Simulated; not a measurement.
Reactions of CH6BIOSi, SMILES `CB(O)[SiH2]I`.

Computed with an electronic-structure code on PBE0-D4/def2-TZVP structures; ΔE is electronic, products minus reactants. CBS: MP2 limit from def2 TZ/QZ plus the TZ coupled-cluster correction, frozen cores. This one scheme is used for every species. def2 core potentials past Kr. For Br, I, Se outer-core shells are correlated without core-valence functions, which leaves a few kJ/mol of doubt a bond. Scalar relativity is left out up to krypton. One conformer a species, not always the lowest.

```
                                        reaction  CCSD/CBS(def2) (kJ/mol)  CCSD(T)/CBS(def2) (kJ/mol)
`CB(O)[SiH2]I` + SiH₄ → `CB(O)[SiH2][SiH3]` + HI                       87                          86
    `CB(O)[SiH2]I` + HBr → `CB(O)Br` + `[SiH3]I`                     -110                        -108
    `CB(O)[SiH2]I` + CH₃SH → `CS[SiH2]I` + `CBO`                      -82                         -83
      `CB(O)[SiH2]I` + HCl → `Cl[SiH2]I` + `CBO`                     -112                        -109
        `CB(O)[SiH2]I` + H₂ → `CB(O)[SiH3]` + HI                       70                          75
   `CB(O)[SiH2]I` + `C=C` → `C=C[SiH2]I` + `CBO`                      -24                         -23
 `CB(O)[SiH2]I` + `OCF` → `CB(O)OCF` + `[SiH3]I`                     -146                        -143
         `CB(O)[SiH2]I` + H₂ → `[SiH3]I` + `CBO`                      -42                         -35
     `CB(O)[SiH2]I` + NH₃ → `CB(N)O` + `[SiH3]I`                     -125                        -121
`CB(O)[SiH2]I` + H₂Se → `CB(O)[SeH]` + `[SiH3]I`                      -81                         -80
```

Largest T1 diagnostic: 0.014, for `CB(O)[SiH2][SiH3]`.

Wall times of runs on species here (2 to 14 atoms): PBE0-D4/def2-TZVP relaxation (22 runs), 0.15 to 63 s each; PBE0-D4/def2-TZVP vibrational analysis (20 runs), 0.15 s to 3.7 min each. They ran on 2 to 4 threads of various AMD EPYC, Arm Neoverse and Intel Xeon processors (where recorded). Some hosts were shared, so the times are rough. The program was a development build.
